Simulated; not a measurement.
Reactions of `BC(C)=C(B)Cl`.

Computed with an electronic-structure code on PBE0-D4/def2-TZVP structures; ΔE is electronic, products minus reactants. CCSD(T)/CBS is the MP2 limit (def2-TZVPP, def2-QZVPP) plus CCSD(T) − MP2 in def2-TZVPP, frozen cores. This one scheme is used for every species, atoms too. Double bonds are as drawn, so ΔE can hold a change between cis and trans. DFT in def2-TZVPP. Open shells (•) are unrestricted, without spin–orbit coupling. Spin–orbit coupling would lower the free atoms: a little for B, C, Cl. Bonds to Se are less sure, by a few kJ/mol each and by 10 to 20 or more in all where they break to atoms, as the def2 sets lack core-valence functions. Scalar relativity is left out up to krypton. One conformer a species, not always the lowest. Close contacts that the SMILES don't draw, and that count in the energies: Cl···B 2.23 Å in `B/C(C)=C(/B)Cl`.

| reaction | r2SCAN-D4 (kcal/mol) |
| --- | --- |
| `B/C(C)=C(/B)Cl` + `C[SiH2]O` → `BO[SiH2]C` + `B/C(C)=C/Cl` | -29.3 |
| `B/C(C)=C(/B)Cl` + `N[SiH2]F` → `BN[SiH2]F` + `B/C(C)=C/Cl` | -26.8 |
| `B/C(C)=C(/B)Cl` + `CC[SiH2]C` → `BCC[SiH2]C` + `B/C(C)=C/Cl` | 5.4 |
| `B/C(C)=C(/B)Cl` + `[NH2][AlH][OH]` → `B[O][AlH][NH2]` + `B/C(C)=C/Cl` | -29.9 |
| `B/C(C)=C(/B)Cl` → 2 B• + 3 C• + Cl• + 7 H• | 1204.5 |
| `B/C(C)=C(/B)Cl` + H₂ → `B/C(C)=C/Cl` + BH₃ | 2.9 |
| `B/C(C)=C(/B)Cl` + `CC(O)[SeH]` → `B[Se]C(C)O` + `B/C(C)=C/Cl` | -23.7 |
| `B/C(C)=C(/B)Cl` + `CBNC` → `BN(C)BC` + `B/C(C)=C/Cl` | -19.1 |

(1) Give the CCSD(T)/CBS values in the same order. (An estimate is asked.)

Largest T1 diagnostic: 0.014, for B•.

Results:

(1) The calculation gave: -31.9, -29.6, 2.5, -32.0, 1184.8, -1.3, -25.2, -22.7 kcal/mol.

Wall-clock times of runs on species here (2 to 16 atoms): PBE0-D4/def2-TZVPP single point (16 runs), 0.05 to 4.3 s each; PBE0-D4/def2-TZVP vibrational analysis (10 runs), 0.15 s to 3.1 min each. They ran on 2 to 4 threads of various AMD EPYC, Arm Neoverse and Intel Xeon processors (where recorded). Some hosts were shared with other jobs. The program was a development build.
